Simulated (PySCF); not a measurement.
# How methods differ on the ionisation energy of Md⁷⁸⁺

Md⁷⁸⁺ [Ar] 3d5 (6S) → Md⁷⁹⁺ [Ar] 3d4 (5D), as a difference of total energies. All numbers are calculated (PySCF 2.14, the spin-free X2C one-electron Hamiltonian (Gaussian nucleus), in an uncontracted even-tempered set (16 s from 27 bohr⁻², ratio 2.5; 13 p from 36 bohr⁻², ratio 2.5; 7 d from 36 bohr⁻², ratio 2.5; 4 f from 130 bohr⁻², ratio 2.7; 3 g from 200 bohr⁻², ratio 2.7)). Correlated levels: outer shells: [Ne] frozen; virtual orbitals above 40 to 60 times the deepest correlated orbital energy dropped. The calculations carry no spin-orbit coupling.

```json
{"method": "UHF", "ionisation energy (eV)": "10578.7"}
{"method": "LDA", "ionisation energy (eV)": "10570.8"}
{"method": "PBE", "ionisation energy (eV)": "10570.5"}
{"method": "PBE0", "ionisation energy (eV)": "10573.1"}
{"method": "r2SCAN", "ionisation energy (eV)": "10574.4"}
{"method": "BLYP", "ionisation energy (eV)": "10570.5"}
{"method": "M06-2X", "ionisation energy (eV)": "10578.1"}
{"method": "MP2 (outer shells)", "ionisation energy (eV)": "10579.0"}
{"method": "SCS-MP2 (outer shells)", "ionisation energy (eV)": "10578.5"}
```

Spin-orbit coupling is strong in these open shells (close to jj coupling). The scalar numbers leave it out and a first-order estimate fails, so it can dominate the gap to the real levels.

Breit and QED terms and the two-electron picture change are absent.

For comparison: 10410 ± 120 eV (theoretical estimate listed by NIST; NIST Atomic Spectra Database, ionization energies).
